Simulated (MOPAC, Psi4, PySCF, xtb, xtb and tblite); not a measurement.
Two geometries of 2-phenylbenzoxazole, C13H9NO, SMILES c1ccc(-c2nc3ccccc3o2)cc1, relaxed at GFN2-xTB with one dihedral held; other torsions can differ between them too.

Structure A

```
24

C      4.3635     0.3907    -0.0468
C      3.7482    -0.5438    -0.8650
C      2.3700    -0.6345    -0.9023
C      1.5977     0.2261    -0.1254
C      0.1510     0.0899    -0.1258
N     -0.5809    -0.2373    -1.1405
C     -1.8637    -0.3044    -0.6554
C     -3.0721    -0.5974    -1.2737
C     -4.2035    -0.5848    -0.4838
C     -4.1474    -0.2914     0.8792
C     -2.9543     0.0035     1.5131
C     -1.8206    -0.0075     0.7233
O     -0.5266     0.2360     1.0479
C      2.2185     1.1509     0.7109
C      3.5977     1.2360     0.7399
H      5.4410     0.4576    -0.0190
H      4.3468    -1.2089    -1.4694
H      1.8736    -1.3543    -1.5339
H     -3.1105    -0.8236    -2.3266
H     -5.1620    -0.8077    -0.9285
H     -5.0607    -0.2943     1.4546
H     -2.9050     0.2309     2.5658
H      1.6149     1.8028     1.3247
H      4.0779     1.9605     1.3809
```

Structure B

```
24

C      4.3791     0.4472     0.0443
C      3.6572     0.6137     1.2156
C      2.2828     0.4720     1.2108
C      1.6212     0.1602     0.0237
C      0.1828     0.0071    -0.0040
N     -0.5268    -0.2817    -1.0496
C     -1.8240    -0.3246    -0.6086
C     -3.0178    -0.5846    -1.2697
C     -4.1748    -0.5491    -0.5188
C     -4.1584    -0.2651     0.8474
C     -2.9809    -0.0038     1.5238
C     -1.8213    -0.0392     0.7737
O     -0.5347     0.1698     1.1445
C      2.3509    -0.0066    -1.1539
C      3.7238     0.1374    -1.1382
H      5.4533     0.5591     0.0530
H      4.1690     0.8549     2.1356
H      1.7134     0.6001     2.1189
H     -3.0257    -0.8033    -2.3248
H     -5.1226    -0.7460    -0.9973
H     -5.0908    -0.2489     1.3911
H     -2.9628     0.2161     2.5792
H      1.8189    -0.2472    -2.0604
H      4.2889     0.0085    -2.0493
```

Task: Which is lower in energy at the level B3LYP-D3(BJ)/def2-SVP // GFN2-xTB run with Psi4, and by how much?

Result: B is lower, by 2.71 kcal/mol (dihedral O13–C5–C4–C3: 140° in A, 0° in B).

E(B) − E(A) in kcal/mol at the other levels, on the same two geometries: GFN2-xTB (xtb and tblite) -1.90; B3LYP/def2-SVP // GFN2-xTB (Psi4) -2.65; PBE/def2-SVP // GFN2-xTB (Psi4) -2.83; PBE-D3(BJ)/def2-SVP // GFN2-xTB (Psi4) -2.86; PM6, restricted, heats of formation // GFN2-xTB (MOPAC) -0.62; PM3, restricted, heats of formation // GFN2-xTB (MOPAC) -0.26; GFN1-xTB // GFN2-xTB (xtb) -2.35; restricted B3LYP/6-31G*, spherical d, density fitting // GFN2-xTB (PySCF) -2.47; restricted Hartree-Fock/6-31G*, spherical d, density fitting // GFN2-xTB (PySCF) -2.01; restricted B3LYP/3-21G, density fitting // GFN2-xTB (PySCF) -3.81; restricted Hartree-Fock/3-21G, density fitting // GFN2-xTB (PySCF) -3.43.
